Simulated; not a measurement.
Basis-set extrapolation for CH₆BClSi (`B[SiH2]CCl`) (PBE0-D4/def2-TZVP geometry, frozen core, the Gaussian-basis code of the program). Multiplicity 1, RHF reference.

|  | def2-TZVPP | def2-QZVPP |
| --- | --- | --- |
| HF | -814.474122 | -814.498826 |
| MP2 correlation | -0.602646 | -0.649060 |
| CCSD(T) correlation | -0.688460 | not run |

Energies in hartree. Use E(X) = E(∞) + A·exp(−7.88·√X) for Hartree–Fock and E(X) = E(∞) + B·X^(−2.97) for correlation, with X = 3 and 4, and add CCSD(T) minus MP2 of the smaller set to the MP2 limit.

Task: What is the CCSD(T) energy at the basis-set limit?

Result: HF limit: -814.498826 + (-0.024704) × 0.13774 = -814.50223. MP2 limit: -0.649060 + (-0.046414) × 0.74074 = -0.68344. Higher-order term: -0.688460 − (-0.602646) = -0.08581. Total: -815.27148 hartree, 2.96 eV below CCSD(T)/def2-TZVPP.

Wall times of runs on this molecule (10 atoms): PBE0-D4/def2-TZVPP single point, 4.1 s; PBE0-D4/def2-TZVP vibrational analysis, 2.9 min. They ran on 2 threads of Arm Neoverse V2. The hosts were shared with other jobs. The program was a development build.
